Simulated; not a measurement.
`CB(F)I` + BH₃ → `BB(C)F` + HI  (formal exchange of groups at a B–I bond)

Gas-phase electronic energies from the program, PBE0-D4/def2-TZVP geometries. CCSD(T)/CBS is the MP2 limit (def2-TZVPP, def2-QZVPP) plus CCSD(T) − MP2 in def2-TZVPP, frozen cores. This one scheme is used for every species. DFT in def2-TZVPP. HSE06 is defined as in plane-wave codes. Elements past krypton have def2 core potentials. For I outer-core shells are correlated without core-valence functions, which leaves a few kJ/mol of doubt a bond.

```tsv
level	ΔE (kJ/mol)
PBE-D4	81.4
PBE0-D4	84.0
CAM-B3LYP-D4	80.5
PBE-QIDH	91.7
HSE06	82.2
CCSD/def2-SVP	83.7
SCS-MP2/def2-TZVPP	97.2
CCSD(T)/def2-TZVPP	88.8
```

What does CCSD(T)/CBS give? (Best estimate.)

The program gave: +91.1 kJ/mol. The listed levels differ from it by -9.7, -7.1, -10.6, 0.6, -8.9, -7.4, 6.1, -2.3 kJ/mol.

Largest T1 diagnostic among the species: 0.012.

At CCSD(T), def2-SVP lies −5.2 kJ/mol from the extrapolated value and def2-TZVPP −2.4 kJ/mol. The D4 term adds +4.4 kJ/mol with B3LYP and +2.2 kJ/mol with PBE0; it sums over pairs of atoms, weighted by their polarisabilities, and B3LYP, whose exchange is more repulsive, gets the larger term. From BLYP to BHLYP (50 % exact exchange), in def2-TZVPP and without D4, ΔE moves by +5.4 kJ/mol.

B3LYP here is the variant with VWN-RPA as its local correlation; programs differ in this.

CCSD(T)/CBS has its own doubt, a few kJ/mol and more with outer-core shells, so smaller differences from it don't rank the levels.

Wall-clock times of runs on species here (2 to 9 atoms): PBE0-D4/def2-TZVPP single point (4 runs), 0.35 to 2.8 s each; PBE0-D4/def2-TZVP vibrational analysis (4 runs), 3.5 s to 2.4 min each. They ran on 2 threads of AMD EPYC 7B13 (where recorded). Some hosts were shared, and the program was a development build.
